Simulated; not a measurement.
Reactions of BFH4N2 (`NB(N)F`).

Gas-phase electronic energies from the program, PBE0-D4/def2-TZVP geometries. CCSD(T)/CBS is the MP2 limit (def2-TZVPP, def2-QZVPP) plus CCSD(T) − MP2 in def2-TZVPP, frozen cores. This one scheme is used for every species. Functionals use def2-TZVPP. Elements past krypton have def2 core potentials. For Br, Ge, Se, Te outer-core shells are correlated without core-valence functions, which leaves a few kJ/mol of doubt a bond. Scalar relativity is left out up to krypton. Each species was taken in one conformer, which may not be the lowest.

```
                                                           reaction  ωB97M-V (kJ/mol)
                                   `NB(N)F` + HCl → `NB(F)Cl` + NH₃                 4
`NB(N)F` + `C[SiH]([SiH3])[SeH]` → `NB(F)[SiH3]` + `C[SiH](N)[SeH]`                52
          `NB(N)F` + `CO[Si](C)(O)Br` → `COB(N)F` + `C[Si](N)(O)Br`                15
  `NB(N)F` + `CO[Si](F)(Cl)[SeH]` → `NB(F)[SeH]` + `CO[Si](N)(F)Cl`                22
                                    `NB(N)F` + H₂S → `NB(F)S` + NH₃                33
                          `NB(N)F` + `B[TeH]` → `NB(F)[TeH]` + `BN`               -21
                                    `NB(N)F` + H₂O → `NB(O)F` + NH₃               -24
                                   `NB(N)F` + HBr → `NB(F)Br` + NH₃                15
      `NB(N)F` + `[GeH3][CH2][TeH]` → `NB(F)[TeH]` + `N[CH2][GeH3]`               105
        `NB(N)F` + `C[SiH2][SiH2]Cl` → `NB(F)[SiH2]Cl` + `C[SiH2]N`                54
```

Give the CCSD(T)/CBS values in the same order. (Best estimate.)

Computed: 4, 54, 16, 22, 31, -16, -23, 12, 109, 55 kJ/mol.

Largest T1 diagnostic: 0.015, for `B[TeH]`.

Wall times of runs on species here (2 to 13 atoms): PBE0-D4/def2-TZVPP single point (27 runs), 0.2 to 8.5 s each on 2 to 4 threads, plus one NVIDIA H100 GPU for 2 of the runs; PBE0-D4/def2-TZVP vibrational analysis (18 runs), 0.8 s to 7.8 min each on 2 to 4 threads. They ran on various AMD EPYC, Arm Neoverse and Intel Xeon processors (where recorded). Some hosts and some GPUs were shared, so the times are rough. The program was a development build.
